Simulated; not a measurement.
Reactions of C2H4OSe, SMILES `[SeH]C1CO1`.

Isolated molecules relaxed with PBE0-D4/def2-TZVP; ΔE leaves out vibrations. CCSD(T)/CBS is the MP2 limit (def2-TZVPP, def2-QZVPP) plus CCSD(T) − MP2 in def2-TZVPP, frozen cores. This one scheme is used for every species. DFT in def2-TZVPP. B3LYP here is the variant with VWN-RPA as its local correlation; programs differ in this. For Ge, Se outer-core shells are correlated without core-valence functions, which leaves a few kJ/mol of doubt a bond. Scalar relativity is left out up to krypton. Each species was taken in one conformer, which may not be the lowest.

```json
{"reaction": "`[SeH]C1CO1` + NH₃ → `NC1CO1` + H₂Se", "CCSD(T)/CBS(def2) (eV)": "-0.06"}
{"reaction": "`[SeH]C1CO1` + `CBC` → `CB(C)[SeH]` + `C1CO1`", "CCSD(T)/CBS(def2) (eV)": "-1.41"}
{"reaction": "`[SeH]C1CO1` + `C=CC` → `C=CCC1CO1` + H₂Se", "CCSD(T)/CBS(def2) (eV)": "?"}
{"reaction": "`[SeH]C1CO1` + `[CH3][GeH2][Cl]` → `[CH3][GeH]([Cl])[SeH]` + `C1CO1`", "CCSD(T)/CBS(def2) (eV)": "?"}
{"reaction": "`[SeH]C1CO1` + `CSC` → `CSC[SeH]` + `C1CO1`", "CCSD(T)/CBS(def2) (eV)": "-0.04"}
{"reaction": "`[SeH]C1CO1` + `[SiH3]C=S` → `S=C[SiH2][SeH]` + `C1CO1`", "CCSD(T)/CBS(def2) (eV)": "-1.15"}
{"reaction": "`[SeH]C1CO1` + `BCCl` → `B[SeH]` + `ClCC1CO1`", "CCSD(T)/CBS(def2) (eV)": "-1.25"}
{"reaction": "`[SeH]C1CO1` + `BCC1CC=N1` → `[SeH]C1CC=N1` + `BCC1CO1`", "CCSD(T)/CBS(def2) (eV)": "-0.10"}
```

(1) Fill in the missing values. (An estimate is asked.)

Largest T1 diagnostic: 0.015, for `[SiH3]C=S`.

Answers

(1) Computed: `[SeH]C1CO1` + `C=CC` → `C=CCC1CO1` + H₂Se: -0.22 eV; `[SeH]C1CO1` + `[CH3][GeH2][Cl]` → `[CH3][GeH]([Cl])[SeH]` + `C1CO1`: -1.15 eV.

Wall times of runs on species here (3 to 14 atoms): PBE0-D4/def2-TZVPP single point (21 runs), 0.46 to 4.2 s each; MP2/def2-QZVPP single point (18 runs), 7 to 43 s each; PBE0-D4/def2-TZVP relaxation (21 runs), 2.4 s to 2.6 min each; CCSD(T)/def2-TZVPP single point (21 runs), 1.4 s to 16 min each. They ran on 2 to 4 threads of various AMD EPYC, Arm Neoverse and Intel Xeon processors (where recorded). Some hosts were shared, so the times are rough. The program was a development build.
